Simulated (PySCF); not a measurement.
H₇NSSi₂. Atoms are numbered in the order given.

```xyz
11

Si     1.4083    -1.1557     1.1672
S      0.6728    -0.3451    -0.6889
Si    -1.0796     0.7367     0.0349
N     -1.9362     1.5182    -1.2397
H      0.4012    -2.0508     1.8079
H      1.7511    -0.0742     2.1362
H      2.6308    -1.9353     0.8350
H     -1.9933    -0.2363     0.6934
H     -0.6270     1.7715     1.0042
H     -1.5235     2.3278    -1.6946
H     -2.4532     0.9570    -1.9107
```

Geometry optimised at B3LYP-D3(BJ)/def2-SVP. Other conformers were not sampled.

Level of theory: PySCF with CAM-B3LYP/def2-TZVP.

Atomic charges (e):

```json
[
 {"atom": "Si1", "IAO": "0.59", "meta-Löwdin": "0.47", "Löwdin": "0.00"},
 {"atom": "S2", "IAO": "-0.49", "meta-Löwdin": "___", "Löwdin": "0.21"},
 {"atom": "Si3", "IAO": "0.88", "meta-Löwdin": "___", "Löwdin": "-0.04"},
 {"atom": "N4", "IAO": "-0.85", "meta-Löwdin": "-0.73", "Löwdin": "-0.28"},
 {"atom": "H5", "IAO": "-0.13", "meta-Löwdin": "___", "Löwdin": "-0.05"},
 {"atom": "H6", "IAO": "-0.13", "meta-Löwdin": "___", "Löwdin": "-0.05"},
 {"atom": "H7", "IAO": "-0.11", "meta-Löwdin": "___", "Löwdin": "-0.04"},
 {"atom": "H8", "IAO": "-0.15", "meta-Löwdin": "-0.11", "Löwdin": "-0.04"},
 {"atom": "H9", "IAO": "-0.15", "meta-Löwdin": "-0.11", "Löwdin": "-0.04"},
 {"atom": "H10", "IAO": "0.27", "meta-Löwdin": "0.24", "Löwdin": "0.16"},
 {"atom": "H11", "IAO": "0.27", "meta-Löwdin": "0.24", "Löwdin": "0.16"}
]
```

Problem. Complete the blanks. (Estimate from the structure and the level; the computed values follow.)

Solution. 
- S2, meta-Löwdin: -0.45
- Si3, meta-Löwdin: 0.74
- H5, meta-Löwdin: -0.10
- H6, meta-Löwdin: -0.10
- H7, meta-Löwdin: -0.08

Computed Mayer and Wiberg (Löwdin basis) orders of the bonds:
```csv
bond,Mayer,Wiberg
Si1–S2,1.12,1.55
S2–Si3,1.06,1.46
Si3–N4,1.15,1.57
Si1–H5,0.95,0.97
Si1–H6,0.95,0.97
Si1–H7,0.96,0.97
Si3–H8,0.95,0.94
Si3–H9,0.95,0.94
N4–H10,0.92,0.95
N4–H11,0.92,0.95
```
